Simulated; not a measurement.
Neutral hassium, configuration [Rn] 5f14 6d6 7s2 (the NIST ground configuration).

Method: scalar-relativistic Kohn-Sham, PBE, spin-polarised, spherical densities, point nucleus; open shells are filled with parallel spins first (spin-orbit coupling, left out, can overturn this in heavy ions); computed with a radial shooting solver on a logarithmic mesh with Libxc functionals.

Energy parts (eV):
| part | energy |
|---|---|
| total | -1159886.52 |
| kinetic | 1509521.34 |
| electron-nucleus | -3069559.12 |
| Hartree | 417507.57 |
| exchange-correlation | -17356.30 |

Orbitals (lengths in bohr, moments of r in powers of bohr; <r^-3> diverges for s and p1/2; r(90%) holds 90 % of the orbital's charge):
| orbital | occ. | eigenvalue (eV) | <r^-3> | r(90%) |
|---|---|---|---|---|
| 1s up | 1 | -175161.5 | - | 0.0198 |
| 1s down | 1 | -175161.5 | - | 0.0198 |
| 2s up | 1 | -35029.73 | - | 0.0693 |
| 2s down | 1 | -35029.63 | - | 0.0693 |
| 2p up | 3 | -26822.24 | 97690 | 0.0717 |
| 2p down | 3 | -26822.15 | 97690 | 0.0717 |
| 3s up | 1 | -9281.609 | - | 0.169 |
| 3s down | 1 | -9281.575 | - | 0.169 |
| 3p up | 3 | -7083.665 | 25310 | 0.185 |
| 3p down | 3 | -7083.631 | 25310 | 0.185 |
| 3d up | 5 | -5677.458 | 2337 | 0.175 |
| 3d down | 5 | -5677.391 | 2337 | 0.175 |
| 4s up | 1 | -2590.113 | - | 0.349 |
| 4s down | 1 | -2590.033 | - | 0.349 |
| 4p up | 3 | -1879.555 | 7223 | 0.392 |
| 4p down | 3 | -1879.486 | 7223 | 0.392 |
| 4d up | 5 | -1343.864 | 625.4 | 0.413 |
| 4d down | 5 | -1343.780 | 625.4 | 0.413 |
| 4f up | 7 | -831.2358 | 146.3 | 0.408 |
| 4f down | 7 | -831.1554 | 146.3 | 0.408 |
| 5s up | 1 | -642.0823 | - | 0.683 |
| 5s down | 1 | -641.8872 | - | 0.684 |
| 5p up | 3 | -409.1169 | 1996 | 0.793 |
| 5p down | 3 | -408.9507 | 1995 | 0.793 |
| 5d up | 5 | -217.9685 | 149.8 | 0.920 |
| 5d down | 5 | -217.8090 | 149.8 | 0.919 |
| 5f up | 7 | -42.8400 | 23.27 | 1.23 |
| 5f down | 7 | -42.4393 | 23.45 | 1.22 |
| 6s up | 1 | -105.7523 | - | 1.45 |
| 6s down | 1 | -104.9136 | - | 1.44 |
| 6p up | 3 | -47.6725 | 349.4 | 1.86 |
| 6p down | 3 | -46.0012 | 358.5 | 1.85 |
| 6d up | 5 | -5.9433 | 12.17 | 3.20 |
| 6d down | 1 | -3.8255 | 11.74 | 3.43 |
| 7s up | 1 | -8.4312 | - | 4.00 |
| 7s down | 1 | -6.7391 | - | 4.24 |
| 7p up | 0 | -1.2987 | 18.34 | 7.31 |

The highest occupied level is 6d down at -3.825 eV. Summed over all electrons, <r^2> = 82.96 bohr^2, which gives a Langevin (diamagnetic) susceptibility term of -65.7 x 10^-6 cm^3/mol. The density falls to 0.001 e/bohr^3 at r = 4.61 bohr.

Run time: the calculation behind this needed 0.59 s on one thread (processor not recorded).
